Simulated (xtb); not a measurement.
The xtb input for the 1-(trimethylsilyl)vinyl radical, set to a sextet (five unpaired electrons). This is an excited state, as the ground state is a doublet, and the geometry is not relaxed for it:
```
$ xtb mol.xyz --gfn 2 --chrg 0 --uhf 5 --json

# file mol.xyz
17

C      2.06786214     1.74813003    -0.40400846
C      0.94744866     1.17771277    -0.10424235
Si    -0.26267662    -0.19972994     0.05641011
C     -0.70919004    -0.37488162     1.90150174
C     -1.80525477     0.25556010    -0.96722848
C      0.42809799    -1.87456898    -0.57640950
H      2.24392170     2.80739708    -0.24657127
H      2.92197778     1.22572443    -0.83410363
H     -1.43197317    -1.17002222     2.05988663
H     -1.13933223     0.54240514     2.29074624
H      0.16790572    -0.60475005     2.49848666
H     -2.25043938     1.18136668    -0.61700064
H     -1.55643430     0.38754955    -2.01566091
H     -2.56445753    -0.51865903    -0.90469755
H      1.31483648    -2.16476627    -0.02132360
H     -0.30374718    -2.67051690    -0.47201190
H      0.70143109    -1.81122300    -1.62516930
```

Problem. Give the total energy at the level xtb 6.7.1 with GFN2-xTB.

Solution. -474.7479 eV

Problem. What is the computed dipole moment (GFN2-xTB)?

Solution. 0.94 D

Problem. Give the partial charges in atom order at the level GFN2-xTB.

Solution. C1 -0.09, C2 -0.12, Si3 0.25, C4 -0.14, C5 -0.13, C6 -0.13, H7 0.05, H8 0.04, H9 0.05, H10 0.02, H11 0.02, H12 0.02, H13 0.02, H14 0.05, H15 0.02, H16 0.06, H17 0.02
